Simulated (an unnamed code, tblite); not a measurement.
Cost and result up the ladder for the cluster LaO₂H (4 atoms). Total charge 0; singlet. Geometry: r2SCAN-D4/def2-TZVP.

```xyz
4

La   -0.385   -0.737   -0.429
O     1.297    0.595   -0.502
O     1.281   -0.148    0.790
H    -2.193    0.290    0.141
```

The unnamed code on 2 threads of Arm Neoverse V2 on a shared host; xTB runs through tblite. Times are rough, summed over both states, and most runs start from the orbitals of an earlier one. PBE0-D4/def2-TZVP serves as the yardstick here, not as an exact answer. The other state is a triplet.

In the def2 sets La takes a core potential; there is no spin–orbit coupling. The xTB rows come from tblite. The structure holds one bond between oxygen atoms, so isomers without such links may lie far lower. HOMO above LUMO, or a gap near zero within one spin, warns that the state may not be the lowest or that an electron is smeared out. The structure comes from a short search, and lower isomers may exist.

xTB has no spin-polarisation term.

```json
{"level": "GFN2-xTB", "functions": "18", "wall time": "–", "vertical triplet (eV)": "1.41", "difference from PBE0-D4/def2-TZVP (eV)": "-1.35", "remarks": "–"}
{"level": "PBE-D4/def2-TZVP", "functions": "108", "wall time": "4.6 s", "vertical triplet (eV)": "2.60", "difference from PBE0-D4/def2-TZVP (eV)": "-0.17", "remarks": "gap within one spin near zero (triplet)"}
{"level": "PBE0-D4/def2-TZVP", "functions": "108", "wall time": "11 s", "vertical triplet (eV)": "2.77", "difference from PBE0-D4/def2-TZVP (eV)": "0.00", "remarks": "–"}
{"level": "r2SCAN-D4/def2-TZVP (with forces)", "functions": "108", "wall time": "13 s", "vertical triplet (eV)": "2.67", "difference from PBE0-D4/def2-TZVP (eV)": "-0.10", "remarks": "gap within one spin near zero (triplet)"}
```
